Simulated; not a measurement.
An input meant for the cluster Si₃Ni⁴⁺ (charge 4, singlet).

```yaml
crystal:
  periodic: [false, false, false]
  atoms:
    - {symbol: Ni, position_ang: [0.696230, -0.713274, -0.568407]}
    - {symbol: Si, position_ang: [-0.745058, 0.763248, 0.608178]}
    - {symbol: Si, position_ang: [-0.827878, -1.455195, 0.730871]}
    - {symbol: Si, position_ang: [0.876706, 1.405221, -0.770642]}
basis:
  gaussian: {orbitals: "6-31G*", fitting: {mean_field: cc-pVTZ-jkfit}, nuclear_model: gaussian}
total_charge: 4
magnetization: {spin_polarized: true, initial_magnetization: 0}
hamiltonian: {xc: {name: HF}}
correlation: {method: ccsd}
scf: {omitted_lower_state_checks: [starts]}
```

```sh
$ dft run in.yaml --threads 4 --pin off --events-out ev --progress --plain --max-ram 3916MiB
```

It prints (some lines left out):

```
Functional definition: HF
Error: [file] the basis set cc-pVTZ-JKFIT has no functions for Ni
```

The 6-31G sets use Cartesian d functions.

Time and hardware: the run behind this (4 atoms in its input) lasted 0.05 s of wall time on 4 threads of Intel Xeon Platinum 8488C. The host was shared with other jobs. The program was a development build.
